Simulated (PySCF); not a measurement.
NQR parameters of Au(NCMe)(SiH3) (SMILES CC#[N]->[Au][SiH3])

Geometry:
| atom | x (Å) | y (Å) | z (Å) |
| --- | --- | --- | --- |
| Au1 | -0.004 | -0.003 | -1.326 |
| N2 | 0.036 | -0.009 | 0.838 |
| C3 | 0.050 | -0.011 | 1.992 |
| C4 | 0.066 | -0.017 | 3.439 |
| H5 | 0.141 | 1.012 | 3.817 |
| H6 | 0.927 | -0.597 | 3.801 |
| H7 | -0.859 | -0.473 | 3.820 |
| Si8 | -0.054 | 0.002 | -3.652 |
| H9 | 1.300 | 0.222 | -4.265 |
| H10 | -0.941 | 1.079 | -4.211 |
| H11 | -0.563 | -1.291 | -4.224 |

Level of theory for the field gradients with picture change: PBE0/pcSseg-1 (x2c-TZVPall-2c with s functions decontracted on Au), 2c X2C, spin–orbit coupling included (SNSO), gas phase, Gaussian nuclear model, PBE0-D3(BJ)/def2-SVP geometry (PySCF integrals, density fitting).

Quadrupole moments (barn): 197Au 0.547, 14N 0.02044. Density functionals give field gradients at transition metals only roughly, most of all for d10 centres.

Question: Give Vzz, the asymmetry η and eQq/h.

Answer: 
```csv
nucleus,atoms,Vzz (au),η,eQq/h (MHz)
197Au,Au1,-4.697,0.00,-603.6
14N,N2,-0.588,0.00,-2.82
```

Question: Where would the pure NQR of 197Au at Au1 lie?

Answer: I = 3/2: ν = ½|eQq/h|(1 + η²/3)^½ = 302 MHz, an estimate for the free molecule; solids mostly lie some per cent lower.

Question: What do the heavy atoms' gradients become without picture change?

Answer: 
```
atoms  with picture change  without
  Au1               -4.697   -6.848
```

Vzz in au. Without picture change the untransformed operator acts on decoupled orbitals, whose amplitude near the nucleus is too large.

Time and hardware: the PySCF run behind this (11 atoms in its input) took 6.1 min on one thread of Arm Neoverse V1, with a peak memory of 1.5 GiB. The host was shared with other jobs.
